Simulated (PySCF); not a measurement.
Excitations are Tamm–Dancoff values on a coarser integration grid. The basis has no diffuse functions, so Rydberg states are missing or too high.

## CH4N (charge 1, multiplicity 1)

Method: TPSSh-D3(BJ)/def2-TZVP // PBE0-D3(BJ)/def2-TZVP (PySCF). In this run the drawn structure C[NH+] lost H₂ on relaxation. All values are for the resulting loose complex of HCNH⁺ and H₂ (C#[NH+].[H][H]), not for the methaniminium ion CH₂NH₂⁺.

```yaml
HOMO: -15.79 eV
LUMO: -8.51 eV
HOMO–LUMO gap: 7.28 eV
S1 excitation (TDA): 6.81 eV
S1 oscillator strength: 0.001
brightest of the four lowest singlets (TDA): 7.00 eV
T1 excitation (TDA): 6.68 eV
S1–T1 gap (TDA): 0.13 eV
vertical ionisation energy (Delta-SCF): 20.14 eV
total_energy: -94.9293 Ha
cost: very roughly 2.9 core-minutes
```

```xyz
6

C      0.1402     0.8728    -0.0283
N      1.2543     0.6960    -0.0710
H     -0.9259     1.0532     0.0121
H     -1.3883    -1.5814    -0.2754
H     -1.3348    -1.5720     0.4717
H      2.2545     0.5314    -0.1091
```
Charge +1, spin multiplicity 1.
